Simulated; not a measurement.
Reactions of GeH4OS, SMILES `[OH][GeH2][SH]`.

Program: an electronic-structure code. Geometries: PBE0-D4/def2-TZVP. ΔE: electronic, gas phase. CCSD(T)/CBS is the MP2 limit (def2-TZVPP, def2-QZVPP) plus CCSD(T) − MP2 in def2-TZVPP, frozen cores. This one scheme is used for every species. No spin–orbit coupling; open shells (•) take unrestricted orbitals. For Ge outer-core shells are correlated without core-valence functions, which leaves a few kJ/mol of doubt a bond. Scalar relativity is left out up to krypton. One conformer a species, not always the lowest.

(1) Order these by ΔE at CCSD(T)/CBS, lowest first. (Best estimate.)
A. `[OH][GeH2][SH]` → `[OH][GeH2]`• + `[SH]`•
B. `[OH][GeH2][SH]` → H₂O + `[SH][GeH]`
C. `[OH][GeH2][SH]` + `[SiH3]CBS` → `[SiH3][CH2][GeH2][SH]` + `OBS`
D. `[OH][GeH2][SH]` + `[SiH3]O[CH2][ZnH]` → `[SiH3][O][GeH2][SH]` + `O[CH2][ZnH]`
E. `[OH][GeH2][SH]` → H₂ + `[OH][Ge][SH]`
F. `[OH][GeH2][SH]` + SiH₄ → `[SiH3][GeH2][SH]` + H₂O
G. `[OH][GeH2][SH]` → `[SH][GeH2]`• + `[OH]`•
H. `[OH][GeH2][SH]` + `C=C(F)[SiH2]N` → `N[SiH2][GeH2][SH]` + `C=C(O)F`

Largest T1 diagnostic: 0.015, for `[SH][GeH]`.

## Answers

(1) C (-67.0 kJ/mol), D (-4.7 kJ/mol), F (+13.5 kJ/mol), E (+56.4 kJ/mol), H (+67.4 kJ/mol), B (+127.0 kJ/mol), A (+362.1 kJ/mol), G (+452.1 kJ/mol).

Wall-clock times of runs on species here (2 to 12 atoms): PBE0-D4/def2-TZVPP single point (20 runs), 0.05 to 4.9 s each; PBE0-D4/def2-TZVP vibrational analysis (17 runs), 0.15 s to 3.5 min each. They ran on 2 to 4 threads of various AMD EPYC, Arm Neoverse and Intel Xeon processors (where recorded). Some hosts were shared with other jobs. The program was a development build.
